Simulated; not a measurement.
Reaction (redistribution): `COB(C)O[SiH3]` + `[CH3][In]([F])[SeH]` → `COB(C)[SeH]` + `[CH3][In]([F])[O][SiH3]`

Computed with an electronic-structure code on PBE0-D4/def2-TZVP structures; ΔE is electronic, products minus reactants. CCSD(T)/CBS is the MP2 limit (def2-TZVPP, def2-QZVPP) plus CCSD(T) − MP2 in def2-TZVPP, frozen cores. DFT in def2-TZVPP. B3LYP here is the variant with VWN-RPA as its local correlation; programs differ in this. Elements past krypton have def2 core potentials. For In, Se outer-core shells are correlated without core-valence functions, which leaves a few kJ/mol of doubt a bond. Scalar relativity is left out up to krypton. Each species was taken in one conformer, which may not be the lowest.

Q: Is it downhill or uphill in electronic energy at CCSD(T)/CBS, and by how much? (Best estimate.)

A: Computed: Uphill: ΔE = +126.2 kJ/mol.

Q: What do these levels give: ωB97X-V, r2SCAN, B3LYP, SCS-MP2/def2-TZVPP, CCSD(T)/def2-TZVPP, MP2/CBS(def2)? (Best estimate.)

A: the program gave: ωB97X-V 132.6, r2SCAN 135.0, B3LYP 142.0, SCS-MP2/def2-TZVPP 125.5, CCSD(T)/def2-TZVPP 128.5, MP2/CBS(def2) 122.5 kJ/mol.

Largest T1 diagnostic among the species: 0.015.

From PBE to PBE0 (25 % exact exchange), in def2-TZVPP and without D4, ΔE moves by +7.0 kJ/mol. In def2-TZVPP, CCSD(T) changes the Hartree–Fock value by −25.0 kJ/mol (the triples alone add −4.2 kJ/mol) and MP2 changes it by −28.7 kJ/mol.

Wall-clock times of runs on species here (8 to 15 atoms): PBE0-D4/def2-TZVPP single point (4 runs), 3 to 17 s each on 2 to 4 threads, plus one NVIDIA H100 GPU for one of the runs; PBE0-D4/def2-TZVP vibrational analysis (2 runs), 1.9 to 3.1 min each on 2 to 4 threads, plus one NVIDIA H100 GPU for one of the runs. They ran on AMD EPYC 7R13 or Arm Neoverse V2 (where recorded). Some hosts and some GPUs were shared, and the program was a development build.
